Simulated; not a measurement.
Reaction (ligand exchange at the Si–S bond): `F[Si](Cl)(Cl)S[SiH2]Cl` + `C[SeH]` → `C[Se][SiH2]Cl` + `F[Si](S)(Cl)Cl`

Isolated molecules relaxed with PBE0-D4/def2-TZVP; ΔE leaves out vibrations. CBS: MP2 limit from def2 TZ/QZ plus the TZ coupled-cluster correction, frozen cores. This one scheme is used for every species. Functionals use def2-TZVPP. For Se outer-core shells are correlated without core-valence functions, which leaves a few kJ/mol of doubt a bond. Scalar relativity is left out up to krypton. Each species was taken in one conformer, which may not be the lowest.

`F[Si](Cl)(Cl)S[SiH2]Cl`:

Z-matrix (Å, degrees):
```
Si
Cl 1 2.020
Cl 1 2.025 2 110.5
F 1 1.582 2 108.0 3 116.0
S 1 2.101 2 107.8 3 -124.1
Si 5 2.143 1 99.2 2 173.7
Cl 6 2.043 5 111.5 1 -93.3
H 6 1.477 5 110.1 1 27.4
H 6 1.476 5 105.5 1 149.4
```

`C[SeH]`:

Z-matrix (Å, degrees):
```
C
Se 1 1.949
H 1 1.088 2 110.6
H 1 1.087 2 110.6 3 -123.3
H 1 1.089 2 106.0 3 118.4
H 2 1.468 1 95.4 3 61.7
```

`C[Se][SiH2]Cl`:

```xyz
9

C    -0.547   -0.494   -1.424
Se    0.757    0.875   -0.912
Si    0.523    0.632    1.312
Cl    1.118   -1.229    1.967
H    -0.568   -0.502   -2.512
H    -1.533   -0.237   -1.040
H    -0.228   -1.466   -1.055
H     1.376    1.658    1.951
H    -0.897    0.763    1.714
```

`F[Si](S)(Cl)Cl`:

```xyz
6

F    -1.058    0.740    1.170
Si   -0.147    0.396   -0.076
S     1.365   -0.971    0.426
Cl    0.758    2.096   -0.689
Cl   -1.401   -0.305   -1.505
H     0.483   -1.956    0.674
```

| level | ΔE (kJ/mol) |
| --- | --- |
| r2SCAN | -2.6 |
| CCSD/def2-TZVPP | -2.6 |

(1) What does CCSD(T)/CBS give? (An estimate is asked.)

Largest T1 diagnostic among the species: 0.011.

## Answers

(1) The program gave: -2.7 kJ/mol. The listed levels differ from it by 0.1, 0.1 kJ/mol.

In def2-TZVPP, CCSD(T) changes the Hartree–Fock value by +4.1 kJ/mol (the triples alone add +1.1 kJ/mol) and MP2 changes it by +4.8 kJ/mol. The D4 term adds +6.9 kJ/mol with B3LYP and +4.1 kJ/mol with PBE0; it sums over pairs of atoms, weighted by their polarisabilities, and B3LYP, whose exchange is more repulsive, gets the larger term.

B3LYP here is the variant with VWN-RPA as its local correlation; programs differ in this.

CCSD(T)/CBS has its own doubt, a few kJ/mol and more with outer-core shells, so smaller differences from it don't rank the levels.

Wall-clock times of runs on species here (6 to 9 atoms): PBE0-D4/def2-TZVPP single point (4 runs), 1.5 to 9 s each on 2 to 4 threads, plus one NVIDIA H100 GPU for one of the runs; CCSD(T)/def2-TZVPP single point (4 runs), 6.5 to 82 s each on 2 to 4 threads, plus one NVIDIA H100 GPU for 2 of the runs; PBE0-D4/def2-TZVP relaxation (4 runs), 9.5 s to 1.9 min each on 2 to 4 threads, plus one NVIDIA H100 GPU for one of the runs; PBE0-D4/def2-TZVP vibrational analysis (2 runs), 43 to 97 s each on 2 to 4 threads. The processor was AMD EPYC 7R13 (where recorded). Some hosts and some GPUs were shared, and the program was a development build.
